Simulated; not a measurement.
The numbers below are computed, except where a source is named.
U73+, 19 electrons, occupied as [Ar] 3d1. Code: a radial shooting solver on a logarithmic mesh with Libxc functionals. Model: scalar-relativistic Kohn-Sham, LDA (Slater exchange, VWN5 correlation), spin-polarised, spherical densities, finite nucleus; open shells are filled with parallel spins first (spin-orbit coupling, left out, can overturn this in heavy ions); Fermi nuclear charge, rms radius 5.8571 fm.

Normalised radial functions P(r) = r R(r), r in bohr:

r         2p down    3s up
0.001287   0.0595   0.7000
0.001429   0.0703   0.7439
0.001598   0.0840   0.7924
0.001773   0.0991   0.8384
0.001983   0.1184   0.8884
0.0022     0.1396   0.9347
0.002442   0.1645   0.9802
0.002731   0.1962   1.0274
0.00303    0.2309   1.0686
0.003362   0.2715   1.1060
0.003761   0.3229   1.1406
0.004173   0.3787   1.1658
0.004668   0.4491   1.1833
0.005179   0.5252   1.1886
0.005747   0.6130   1.1810
0.006428   0.7223   1.1558
0.007132   0.8389   1.1138
0.007978   0.9825   1.0456
0.008852   1.1339   0.9583
0.009822   1.3036   0.8457
0.01099    1.5079   0.6940
0.01219    1.7175   0.5237
0.01353    1.9458   0.3251
0.01513    2.2105   0.0810
0.01679    2.4709  -0.1702
0.01878    2.7621  -0.4609
0.02083    3.0359  -0.7411
0.02312    3.3050  -1.0198
0.02586    3.5785  -1.3024
0.02869    3.8054  -1.5309
0.03184    3.9933  -1.7072
0.03561    4.1372  -1.8158
0.03951    4.2031  -1.8203
0.0442     4.1887  -1.7013
0.04904    4.0882  -1.4637
0.05441    3.9010  -1.1003
0.06086    3.6064  -0.5772
0.06753    3.2572   0.0086
0.07554    2.8194   0.7064
0.08382    2.3792   1.3665
0.093      1.9326   1.9820
0.104      1.4733   2.5302
0.1154     1.0906   2.8802
0.1281     0.7662   3.0426
0.1433     0.4910   2.9963
0.159      0.3037   2.7652
0.1778     0.1671   2.3619
0.1973     0.0883   1.9055
0.2189     0.0427   1.4342
0.2448     0.0175   0.9718
0.2717     0.0068   0.6227
0.3015     0.0023   0.3654
0.3372     0.0006   0.1848
0.3741     0.0002   0.0879
0.4185     0.0000   0.0347
0.4643     0.0000   0.0128

2p down: eigenvalue -24050 eV, 0 radial nodes, <r> = 0.0529 bohr, 90 % of the charge inside 0.0864 bohr. 3s up: eigenvalue -10787.5 eV, 2 radial nodes at r = 0.0157, 0.0674 bohr, <r> = 0.140 bohr, 90 % of the charge inside 0.205 bohr.

Time and hardware: the run behind this took 0.13 s (wall time) on one thread (processor not recorded).
